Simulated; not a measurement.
CH6O2SiSn can be A, `O=C[SiH2][SnH2][OH]`, or B, `O[Si]1([SnH3])CO1`.

Program: an electronic-structure code. Geometries: PBE0-D4/def2-TZVP. ΔE: electronic, gas phase. CBS: MP2 limit from def2 TZ/QZ plus the TZ coupled-cluster correction, frozen cores. DFT in def2-TZVPP. B3LYP here is the variant with VWN-RPA as its local correlation; programs differ in this. Elements past krypton have def2 core potentials. For Sn outer-core shells are correlated without core-valence functions, which leaves a few kJ/mol of doubt a bond. Each species was taken in one conformer, which may not be the lowest.

A:

Z-matrix (Å, degrees):
```
Si
C 1 1.935
Sn 1 2.573 2 104.4
H 1 1.489 2 106.5 3 -120.9
H 1 1.490 2 107.9 3 123.5
O 2 1.207 1 122.3 3 8.9
H 2 1.115 1 119.0 3 -171.5
O 3 1.967 1 104.5 2 -35.0
H 3 1.712 1 111.7 2 82.8
H 3 1.703 1 115.4 2 -149.4
H 8 0.964 3 109.1 1 36.9
```

B:

```xyz
11

O     0.325    0.621    2.025
Si   -0.267    0.156    0.573
Sn    1.505   -0.606   -1.101
C    -1.927    0.690    0.123
O    -1.674   -0.715    0.542
H     1.126    0.207    2.349
H     0.748   -1.040   -2.562
H     2.631    0.641   -1.400
H     2.362   -1.950   -0.488
H    -2.284    0.768   -0.901
H    -2.544    1.228    0.840
```

Task: Which is lower in electronic energy at CCSD(T)/CBS, and by how much? (An estimate is asked.)

Result: the program gave: B, by 25.8 kcal/mol.

Task: Give E(B) − E(A) in kcal/mol with LDA (SPW92), BLYP-D4, HF/def2-TZVPP, B3LYP-D4, PBE0-D4, PBE-D4, B2PLYP. (Estimate.)

Result: The calculation gave: LDA (SPW92) -32.5, BLYP-D4 -20.9, HF/def2-TZVPP -21.7, B3LYP-D4 -23.8, PBE0-D4 -27.5, PBE-D4 -24.9, B2PLYP -25.3. None reverses the order clearly.

Task: Does the order hold for the free energy at 298.15 K (harmonic terms from PBE0-D4)? (Estimate.)

Result: The calculation gave: Yes: G(B) − G(A) = -23.2 kcal/mol, for one conformer each. Modes under 60 cm⁻¹, often nearly free rotors, make the harmonic entropy too high.

Largest T1 diagnostic: 0.015.

In def2-TZVPP, CCSD(T) changes the Hartree–Fock value by −4.1 kcal/mol (the triples alone add +0.3 kcal/mol) and MP2 changes it by −7.3 kcal/mol. From PBE to PBE0 (25 % exact exchange), in def2-TZVPP and without D4, E(B) − E(A) moves by −2.6 kcal/mol.

Wall times of runs on species here (11 atoms): BLYP-D4/def2-TZVPP single point (2 runs), 1.9 to 2.1 s each; PBE-D4/def2-TZVPP single point (2 runs), 2.3 to 2.5 s each; PBE0-D4/def2-TZVPP single point (2 runs), 2.8 to 3.1 s each; PBE0-D4/def2-TZVP relaxation (2 runs), 84 to 87 s each; PBE0-D4/def2-TZVP vibrational analysis (2 runs), 2.5 to 2.8 min each; CCSD(T)/def2-TZVPP single point (2 runs), 3.3 to 4.6 min each. They ran on 4 threads of Arm Neoverse V2 or virtual AMD Turin. The hosts were shared, so the times are rough. The program was a development build.
